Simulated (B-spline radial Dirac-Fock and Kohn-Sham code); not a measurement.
## The K-LL Auger spectrum of Cm²⁸⁺

System: curium as Cm²⁸⁺, configuration [Xe] 4f14.

Input of the calculation (task.json; shells as n, l, electrons):

```json
{"items": [{
  "Z": 96,
  "q": 28,
  "cfg": [[1, 0, 2], [2, 0, 2], [2, 1, 6], [3, 0, 2], [3, 1, 6], [3, 2, 10], [4, 0, 2], [4, 1, 6], [4, 2, 10], [4, 3, 14], [5, 0, 2], [5, 1, 6]],
  "A": 247,
  "rrms": 5.8153,
  "do": ["binding", "quiet", "double"]
}]}
```

Command: `python xray_run.py task.json out`

Model: Dirac-Fock ΔSCF + Breit + QED. Program: a radial atomic solver. The two-hole levels come from diagonalising the Coulomb interaction among the jj configurations; intensities are independent-particle Coulomb rates. Kinetic energies are from the vacuum level. Correlation and solid-state effects are left out. The rates lack the Breit term, which in heavy atoms raises K-L1L1 and K-L1L2. Labels follow the leading weight; the literature often keeps the label of the LS limit.

| kinetic energy (eV) | J | leading jj holes (weight) | leading LS term (weight) |
| --- | --- | --- | --- |
| 77994.1 | 0 | L1L1 (1.00) | ¹S0 (1.00) |
| 78872.6 | 1 | L1L2 (1.00) | ³P1 (0.65) |
| 78929.8 | 0 | L1L2 (1.00) | ³P0 (1.00) |
| 79642.4 | 0 | L2L2 (1.00) | ³P0 (0.66) |
| 83544.5 | 1 | L1L3 (1.00) | ¹P1 (0.65) |
| 83660.7 | 2 | L1L3 (1.00) | ³P2 (1.00) |
| 84415.2 | 2 | L2L3 (1.00) | ¹D2 (0.67) |
| 84448.7 | 1 | L2L3 (1.00) | ³P1 (1.00) |
| 89084.5 | 0 | L3L3 (1.00) | ¹S0 (0.66) |
| 89153.7 | 2 | L3L3 (1.00) | ³P2 (0.67) |

The intensity is shared as follows: 84415.2 eV 29.4 %, 78872.6 eV 24.4 %, 77994.1 eV 16.8 %, 83544.5 eV 10.2 %, 89153.7 eV 8.0 %, 78929.8 eV 4.6 %, 83660.7 eV 3.2 %, 79642.4 eV 2.3 %, 89084.5 eV 0.8 %, 84448.7 eV 0.2 %.

The strongest line, by its leading LS label ¹D2, lies at 84415.2 eV. The mean weight of the leading component is 1.00 in jj and 0.80 in LS coupling, so jj labels describe these levels better.
